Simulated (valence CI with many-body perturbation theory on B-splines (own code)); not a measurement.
# E1 transitions of Bh3+

Calculated by configuration interaction combined with many-body perturbation theory (CI+MBPT): four valence electrons over a frozen Dirac-Fock core [Rn] 5f14, radial functions for each j: 7 s, 7 p, 8 d, 6 f, 4 g, 1 h, with the one-electron correlation potential Σ1, the two-electron term Σ2, the three-electron term Σ3, Breit, model QED; selected CI, second order for the rest (own B-spline code, finite nucleus).

No measured levels were compared; by estimate terms of the open shell hold to 2 to 4 % of their energy, and close levels can change places; different configurations can be misplaced against each other by 1,000 to 8,000 cm⁻¹. Among the levels kept, up to 340 cm⁻¹ of a level comes from second order outside the variational space, and about a tenth of that is noise between levels of different J, which matters for small intervals.

Lines 51 to 100 of 561 in falling wavelength, among levels below 142537 cm⁻¹, chosen from the strongest by gf and those to the six lowest levels. Wavelengths and rates use the calculated energies, so an error of 2000 cm⁻¹ moves a line at 1543 Å by 3.1 % and its rate by three times that or more. Electric multipoles are in the length gauge, E1 and E2 with the static RPA response of the core. Weak lines are less certain than strong ones. Lines between different terms over intervals too small for the method are left out, as are lines whose strength nearly cancels. Where a level lies close to another of its J and parity, the split of strength between their lines is uncertain. The highest levels of a list are the least certain.

Levels are named by their leading jj configuration (3d3/2^4 stands for four electrons in 3d with j = 3/2), which in mixed levels can hold well under half, so a name can repeat and another be missing. Letters in brackets count levels of one name in rising energy.

```tsv
λ vac (Å)	Upper	Lower	A (s⁻¹)	S (a.u.)
1543	(6d3/2 6d5/2^2 7p1/2) J=4 [c]	(6d3/2 6d5/2^2 7s) J=5 [a]	1.16e+08	1.89e+00
1535	(6d5/2^3 7p1/2) J=4	(6d5/2^3 7s) J=5	5.44e+07	8.74e-01
1535	(6d3/2^2 6d5/2 7p1/2) J=3 [c]	(6d3/2^2 6d5/2 7s) J=3 [b]	1.43e+08	1.79e+00
1512	(6d3/2^2 6d5/2 7p1/2) J=2 [b]	(6d3/2^3 6d5/2) J=3	2.33e+07	1.99e-01
1511	(6d3/2^2 6d5/2 7p1/2) J=1 [a]	(6d3/2^3 6d5/2) J=2	3.82e+07	1.95e-01
1505	(6d3/2 6d5/2^2 7p1/2) J=1 [b]	(6d3/2 6d5/2^2 7s) J=2 [a]	3.32e+08	1.67e+00
1504	(6d3/2^2 6d5/2 7p1/2) J=4 [a]	(6d3/2^3 6d5/2) J=3	2.88e+08	4.36e+00
1503	(6d3/2^2 7s 7p1/2) J=2 [a]	(6d3/2^3 7s) J=2	2.21e+07	1.85e-01
1502	(6d3/2 6d5/2^2 7p1/2) J=2 [b]	(6d3/2 6d5/2^2 7s) J=3 [a]	2.36e+08	1.97e+00
1500	(6d3/2 6d5/2 7s 7p1/2) J=4 [c]	(6d3/2 6d5/2^2 7s) J=4 [d]	7.06e+07	1.06e+00
1489	(6d3/2^2 7s 7p1/2) J=3	(6d3/2^3 6d5/2) J=2	1.25e+08	1.42e+00
1480	(6d3/2^2 7s 7p1/2) J=2 [a]	(6d3/2^3 6d5/2) J=1	9.18e+07	7.35e-01
1479	(6d3/2^2 6d5/2 7p3/2) J=5 [b]	(6d3/2 6d5/2^2 7s) J=4 [d]	4.94e+07	8.69e-01
1478	(6d3/2 6d5/2^2 7p1/2) J=2 [f]	(6d3/2 6d5/2^2 7s) J=1 [d]	1.04e+08	8.30e-01
1476	(6d3/2 6d5/2^2 7p1/2) J=5 [a]	(6d3/2^2 6d5/2^2) J=6	1.03e+08	1.81e+00
1472	(6d3/2^2 6d5/2 7p1/2) J=3 [a]	(6d3/2^3 7s) J=2	2.56e+07	2.83e-01
1471	(6d3/2^2 6d5/2 7p1/2) J=5	(6d3/2^3 6d5/2) J=4	1.71e+08	2.96e+00
1466	(6d3/2 6d5/2^2 7p1/2) J=2 [c]	(6d3/2 6d5/2^2 7s) J=1 [b]	1.89e+08	1.47e+00
1460	(6d3/2^2 6d5/2 7p1/2) J=2 [a]	(6d3/2^3 7s) J=2	2.05e+07	1.58e-01
1449	(6d3/2^2 6d5/2 7p1/2) J=2 [b]	(6d3/2^3 6d5/2) J=2	1.79e+07	1.35e-01
1441	(6d3/2 6d5/2 7s 7p1/2) J=3 [a]	(6d3/2^2 6d5/2 7s) J=4 [a]	8.21e+07	8.49e-01
1441	(6d3/2 6d5/2^2 7p1/2) J=6	(6d3/2 6d5/2^2 7s) J=5 [a]	5.98e+07	1.15e+00
1439	(6d3/2^2 6d5/2 7p1/2) J=2 [a]	(6d3/2^3 6d5/2) J=1	1.84e+08	1.35e+00
1433	(6d3/2^2 7s 7p1/2) J=2 [a]	(6d3/2^3 7s) J=1	2.79e+08	2.03e+00
1431	(6d3/2 6d5/2^2 7p1/2) J=2 [e]	(6d3/2 6d5/2^2 7s) J=3 [e]	2.07e+08	1.50e+00
1422	(6d3/2 6d5/2^2 7p1/2) J=5 [a]	(6d3/2^2 6d5/2^2) J=5	8.16e+07	1.27e+00
1422	(6d3/2 6d5/2^2 7p1/2) J=3 [d]	(6d3/2 6d5/2^2 7s) J=4 [b]	9.89e+07	9.82e-01
1416	(6d3/2^2 6d5/2 7p1/2) J=3 [b]	(6d3/2^3 6d5/2) J=4	9.70e+07	9.52e-01
1416	(6d3/2^2 6d5/2 7p1/2) J=3 [b]	(6d3/2^3 6d5/2) J=3	5.75e+07	5.63e-01
1413	(6d3/2 6d5/2 7s 7p1/2) J=4 [a]	(6d3/2^2 6d5/2 7s) J=5	2.80e+08	3.51e+00
1412	(6d3/2^3 7p3/2) J=3	(6d3/2 6d5/2^2 7s) J=4 [a]	8.55e+07	8.32e-01
1411	(6d3/2 6d5/2^2 7p1/2) J=4 [b]	(6d3/2^2 6d5/2^2) J=3 [b]	1.22e+08	1.52e+00
1404	(6d3/2 6d5/2^2 7p1/2) J=1 [a]	(6d3/2^2 6d5/2 7s) J=1 [b]	2.35e+08	9.65e-01
1403	(6d3/2 6d5/2^2 7p1/2) J=3 [a]	(6d3/2^2 6d5/2^2) J=4 [a]	8.52e+07	8.13e-01
1402	(6d3/2 6d5/2^2 7p1/2) J=5 [a]	(6d3/2^2 6d5/2 7s) J=4 [b]	1.49e+08	2.23e+00
1394	(6d3/2^2 7s 7p1/2) J=3	(6d3/2^3 7s) J=2	1.30e+08	1.22e+00
1394	(6d3/2^2 6d5/2 7p1/2) J=2 [a]	(6d3/2^3 7s) J=1	3.03e+07	2.02e-01
1393	(6d3/2^2 6d5/2 7p1/2) J=1 [a]	(6d3/2^3 6d5/2) J=1	1.95e+08	7.80e-01
1393	(6d3/2 6d5/2^2 7p1/2) J=5 [b]	(6d3/2^2 6d5/2^2) J=4 [b]	5.31e+07	7.79e-01
1391	(6d3/2^2 6d5/2 7p3/2) J=5 [c]	(6d3/2 6d5/2^2 7s) J=4 [d]	7.18e+07	1.05e+00
1391	(6d5/2^3 7p1/2) J=4	(6d3/2 6d5/2^2 7s) J=5 [b]	1.74e+08	2.08e+00
1386	(6d3/2^3 7p1/2) J=1	(6d3/2^4) J=0	4.96e+08	1.96e+00
1374	(6d3/2 6d5/2^2 7p3/2) J=3 [a]	(6d3/2 6d5/2^2 7s) J=3 [f]	8.71e+07	7.82e-01
1372	(6d3/2 6d5/2^2 7p1/2) J=4 [a]	(6d3/2^2 6d5/2^2) J=3 [a]	2.05e+08	2.35e+00
1371	(6d3/2 6d5/2 7s 7p1/2) J=3 [a]	(6d3/2^2 6d5/2 7s) J=2 [a]	9.10e+07	8.10e-01
1370	(6d5/2^3 7p1/2) J=4	(6d3/2 6d5/2^2 7s) J=4 [d]	1.00e+08	1.14e+00
1365	(6d3/2^2 6d5/2 7p1/2) J=4 [b]	(6d3/2^3 6d5/2) J=4	4.99e+08	5.64e+00
1365	(6d3/2^2 6d5/2 7p1/2) J=4 [b]	(6d3/2^3 6d5/2) J=3	3.51e+07	3.97e-01
1363	(6d3/2^2 6d5/2 7p3/2) J=5 [a]	(6d3/2 6d5/2^2 7s) J=6	7.44e+07	1.02e+00
1360	(6d3/2^2 6d5/2 7p1/2) J=3 [b]	(6d3/2^3 6d5/2) J=2	1.73e+08	1.50e+00
```

Cost: the run behind this took 5.8 min of wall time on one thread of Intel Xeon Platinum 8488C (Sapphire Rapids). The host was shared with other jobs.
